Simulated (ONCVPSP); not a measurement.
## Cutoff test, indium, ONCV

```json
{
  "Element": "In",
  "Generator": "ONCVPSP 4.0.1",
  "Type": "optimised norm-conserving Vanderbilt (ONCV)",
  "Functional": "PBEsol",
  "Relativity": "scalar-relativistic",
  "Frozen core": "[Kr] 4d10",
  "Valence charge": "3",
  "Reference configuration": "5s2 5p1",
  "Partial waves": "5s: rc 2.15 bohr, ncon 4, nbas 9, qcut 2.5 1/bohr, 3 projectors, debl 0.8 Ha; 5p: rc 2.30 bohr, ncon 5, nbas 8, qcut 3.9 1/bohr, 3 projectors, debl 3.3 Ha",
  "Local potential": "polynomial inside 1.45 bohr (lpopt 5, dvloc0 4 Ha)",
  "Core correction": "Teter function, fcfact 3.5, rcfact 1.05"
}
```

Problem. For each optimised wave give the share of its norm inside rc, the residual kinetic energy above qcut (Ha) and the cutoffs (Ha) for errors of 10, 1, 0.1 and 0.01 mHa per electron.

Solution.

| wave | norm inside rc | residual KE | 10 mHa | 1 mHa | 0.1 mHa | 0.01 mHa |
| --- | --- | --- | --- | --- | --- | --- |
| 5s | 0.357 | 9.2e-03 | 3.0 | 20.5 | 48.4 | 56.1 |
| s projector 2 | 0.190 | 1.8e-02 | 3.6 | 13.8 | 57.7 | 69.7 |
| s projector 3 | 0.115 | 5.5e-02 | 4.3 | 13.7 | 40.8 | 66.5 |
| 5p | 0.170 | 1.5e-04 | 1.0 | 4.1 | 16.3 | 34.5 |
| p projector 2 | 0.164 | 3.0e-02 | 22.1 | 45.3 | 51.2 | 57.1 |
| p projector 3 | 0.117 | 2.6e-01 | 34.9 | 57.9 | 64.7 | 69.8 |

The occupied waves need 21 Ha and 48 Ha for 1 and 0.1 mHa. The cutoffs count occupied waves only; projector 3 of the p channel, the hardest unoccupied one, needs 58 Ha at the loose tolerance. Note: ghosts flagged at negative energy: s at -2266.4 eV; GHOST(+) flagged for s at 74.7 eV, p at 214.5 eV, p at 582.4 eV. A true bound ghost makes a file unfit for plane-wave use.

Cost: the ONCVPSP run behind this took 5.7 s (wall time) on one thread (processor not recorded).
